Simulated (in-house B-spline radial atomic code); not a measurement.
# Response and correlation of Rf⁴⁺

Closed shell [Rn] 5f14. Computed with an all-electron radial atomic-structure program (B-spline basis): Dirac-Hartree-Fock, relativistic RPA (time-dependent Dirac-Hartree-Fock) for the response and second-order many-body perturbation theory for correlation, no-pair Dirac-Coulomb Hamiltonian, finite nucleus.

| multipole (bohr³, bohr⁵, bohr⁷) | uncoupled | coupled RPA |
| --- | --- | --- |
| dipole | 6.2547 | 4.607 |
| quadrupole | 6.5834 | 7.6262 |
| octupole | 35.689 | ? |

Problem. What is the coupled octupole polarisability?

Solution. 45.991 atomic units, +29 % against the uncoupled value.

Problem. Which subshells carry the dipole polarisability?

Solution. 6p3/2 55.9 %, 5f7/2 22.7 %, 5f5/2 13.4 %.

Problem. What does the dipole shielding factor come to?

Solution. The dipole shielding factor is 0.965, against the exact N/Z = 100/104 = 0.962 of the non-relativistic theorem.

Dipole polarisability at imaginary frequency:

```csv
u (Eh),α(iu) (bohr³)
0,4.607
0.224,4.501
0.559,4.049
1.12,3.115
1.68,2.378
2.24,1.862
3.35,1.236
4.47,0.8808
5.59,0.6603
7.83,0.4111
11.2,0.2381
16.8,0.1242
22.4,0.07775
33.5,0.0404
55.9,0.01745
112,0.005289
```

Problem. What dispersion coefficients follow for two such ions (the dispersion part alone)?

Solution. C6 = (3/π)∫α(iu)²du = 29.1 hartree·bohr⁶ and C8 = 271.5 hartree·bohr⁸.

Lowest J = 1 odd-parity excitations:

```
energy (eV)  oscillator strength  leading channel  weight
     20.163               0.0421     5f7/2 → d5/2   0.704
     23.021                0.208     5f5/2 → d3/2   0.763
     23.398                0.022     5f5/2 → d5/2   0.889
     29.013             5.96e-05     6p3/2 → d3/2   0.801
     32.695                0.144     6p3/2 → s1/2   0.905
     35.323                  3.6     6p3/2 → d5/2   0.716
     42.839               0.0764     5f7/2 → d5/2   0.977
     45.493               0.0246     5f5/2 → d3/2   0.904
```

Second-order correlation energy by the highest angular momentum of the excited pair (hartree): s -0.05049, p -0.3551, d -1.051, f -1.86, g -2.638, h -0.87, i -0.4059, k -0.2004.

Problem. What is the second-order correlation energy at the partial-wave limit?

Solution. The listed waves sum to -7.4307 hartree; extrapolating the increments as (l + 1/2)⁻⁴ gives -7.8404 hartree, -2.13 eV per electron.

Time and hardware: the calculation behind this took 27 s of wall time on one thread (processor not recorded).
